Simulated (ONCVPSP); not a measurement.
Scattering properties, ONCV potential for selenium (Se)

Se, optimised norm-conserving Vanderbilt (ONCV), made with ONCVPSP 4.0.1 (PBE, scalar-relativistic). Core [Ne], reference 3s2 3p6 3d10 4s2 4p4. Waves: 3s+4s: rc 1.10 bohr, ncon 4, nbas 7, qcut 11.5 1/bohr, 2 projectors; 3p+4p: rc 0.80 bohr, ncon 3, nbas 6, qcut 14.1 1/bohr, 2 projectors; 3d: rc 0.80 bohr, ncon 4, nbas 9, qcut 19.5 1/bohr, 1 projector. Local part: polynomial inside 0.55 bohr (lpopt 5, dvloc0 4 Ha). Core correction: none.

The phase is arctan(r·R′/R) of the radial function R(r), unwrapped; energies in Ha, scanned from -9 to 5 Ha. A pole is an energy at which the radial function vanishes at the test radius. The pseudo phase is shifted by a multiple of π to meet the all-electron one at the reference energy, and phase errors are pseudo minus all-electron; the curves can meet again beyond the range given. Levels narrower than the energy grid can be missing from the lists of poles.

Q: For each channel, where are the poles, and over which energies does the pseudopotential scatter like the atom?

A:

| channel | radius (bohr) | reference energy (Ha) | poles, all-electron | poles, pseudo | unbroken range about the reference energy with phases within 0.05 rad | phase error 1 Ha above the reference energy (rad) |
| --- | --- | --- | --- | --- | --- | --- |
| s | 1.12 | -0.64 | -7.42 | -7.42 | the whole range | -0.000 |
| p | 0.81 | -0.24 | -2.20 | -2.20 | the whole range | +0.000 |
| d | 0.81 | -1.95 | 0.93 | 1.00 | the whole range | +0.001 |

Phases in the p channel:

```tsv
E (Ha)	all-electron	pseudo
-8.96	0.185	0.185
-8.60	-0.009	-0.009
-8.24	-0.219	-0.219
-7.88	-0.428	-0.428
-7.52	-0.621	-0.621
-7.16	-0.788	-0.788
-6.80	-0.927	-0.927
-6.44	-1.040	-1.040
-6.08	-1.133	-1.133
-5.72	-1.210	-1.210
-5.36	-1.273	-1.273
-5.00	-1.327	-1.327
-4.64	-1.373	-1.373
-4.28	-1.413	-1.413
-3.92	-1.447	-1.447
-3.56	-1.478	-1.478
-3.20	-1.506	-1.506
-2.84	-1.531	-1.531
-2.48	-1.554	-1.554
-2.12	-1.575	-1.575
-1.76	-1.595	-1.595
-1.40	-1.614	-1.614
-1.04	-1.632	-1.632
-0.68	-1.649	-1.649
-0.32	-1.666	-1.666
0.04	-1.683	-1.683
0.40	-1.699	-1.699
0.76	-1.715	-1.715
1.12	-1.731	-1.731
1.48	-1.747	-1.747
1.84	-1.763	-1.763
2.20	-1.780	-1.780
2.56	-1.797	-1.797
2.92	-1.815	-1.815
3.28	-1.834	-1.834
3.64	-1.854	-1.854
4.00	-1.875	-1.875
4.36	-1.898	-1.898
4.72	-1.922	-1.922
```

Cost: the ONCVPSP run behind this took 3.3 s on one thread (processor not recorded).
